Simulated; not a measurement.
All-electron atom: Rn LXII in [Ar] 3d6 4d1 (not the ground configuration). Calculated with a radial shooting solver on a logarithmic mesh with Libxc functionals: Dirac Kohn-Sham, PBE, spin-unpolarised, spherical densities, point nucleus; open shells fill j = l - 1/2 first.

Radial electron density D(r) = 4 pi r^2 rho(r):

r (bohr),D(r) (e/bohr)
0.001329,23.82
0.00169,32.51
0.002131,43.21
0.002709,56.80
0.003417,72.12
0.004343,89.34
0.005477,105.6
0.006963,119.4
0.008781,127.1
0.01116,127.2
0.01408,120.7
0.0179,113.1
0.02257,113.0
0.02869,126.2
0.03618,146.1
0.046,155.9
0.05801,141.2
0.07375,112.1
0.093,99.31
0.1182,107.8
0.1491,104.2
0.1895,68.45
0.239,29.57
0.3039,9.597
0.3832,3.301
0.4872,0.7715
0.6144,0.08246
0.781,0.002516

D(r) has 3 maxima, at r = 0.00990, 0.0453, 0.130 bohr, and minima at 0.0202, 0.0923 bohr, inside which lie 2.06, 11.29 electrons.

Time and hardware: the calculation behind this took 0.12 s of wall time on one thread (processor not recorded).
